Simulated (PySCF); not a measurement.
## Electron correlation in Fr (francium, neutral)

[Rn] 7p1, 2P determinant (an excited configuration). All numbers are calculated (PySCF 2.14, the spin-free X2C one-electron Hamiltonian (Gaussian nucleus), in aug-cc-pwCVTZ-X2C (12s11p9d5f, 125 functions)). Frozen: [Xe] 4f14 5d10; 9 electrons correlated.

```csv
level,correlation energy (mhartree)
CCSD,-149.17
(T),-4.38
CCSD(T),-153.55
```

Diagnostics: T1 = 0.019, D1 = 0.0798, largest double amplitude 0.016.

Spin-orbit coupling, absent here, splits the open shell strongly.

Cost of the coupled-cluster step: of the order of 29 core-seconds, for 9 correlated electrons.

Iterations:

```
CC2 = 0
CCSD nocc = (np.int64(5), np.int64(4)), nmo = (86, 86)
frozen orbitals [[0, 1, 2, 3, 4, 5, 6, 7, 8, 9, 10, 11, 12, 13, 14, 15, 16, 17, 18, 19, 20, 21, 22, 23, 24, 25, 26, 27, 28, 29, 30, 31, 32, 33, 34, 35, 36, 37, 38], [0, 1, 2, 3, 4, 5, 6, 7, 8, 9, 10, 11, 12, 13, 14, 15, 16, 17, 18, 19, 20, 21, 22, 23, 24, 25, 26, 27, 28, 29, 30, 31, 32, 33, 34, 35, 36, 37, 38]]
max_cycle = 100
direct = 0
conv_tol = 1e-08
conv_tol_normt = 1e-06
diis_space = 8
diis_start_cycle = 0
Init t2, MP2 energy = -0.134988337648819
Init E_corr(UCCSD) = -0.13498833769685
cycle = 1  E_corr(UCCSD) = -0.145980487108631  dE = -0.0109921494  norm(t1,t2) = 0.0426974
cycle = 2  E_corr(UCCSD) = -0.148332592574589  dE = -0.00235210547  norm(t1,t2) = 0.0193
cycle = 3  E_corr(UCCSD) = -0.149501352883227  dE = -0.00116876031  norm(t1,t2) = 0.0121451
cycle = 4  E_corr(UCCSD) = -0.1492156269675  dE = 0.000285725916  norm(t1,t2) = 0.00277811
cycle = 5  E_corr(UCCSD) = -0.149159510277716  dE = 5.61166898e-05  norm(t1,t2) = 0.000569838
cycle = 6  E_corr(UCCSD) = -0.1491707372593  dE = -1.12269816e-05  norm(t1,t2) = 0.000139501
cycle = 7  E_corr(UCCSD) = -0.149170727742661  dE = 9.51663925e-09  norm(t1,t2) = 2.74172e-05
cycle = 8  E_corr(UCCSD) = -0.14917052951422  dE = 1.9822844e-07  norm(t1,t2) = 6.32885e-06
cycle = 9  E_corr(UCCSD) = -0.149170548494024  dE = -1.89798037e-08  norm(t1,t2) = 1.5234e-06
cycle = 10  E_corr(UCCSD) = -0.149170546089914  dE = 2.40411052e-09  norm(t1,t2) = 8.3606e-07
UCCSD converged
E(UCCSD) = -24256.13558281544  E_corr = -0.1491705460899137
UCCSD(T) correction = -0.00437774970190197
```
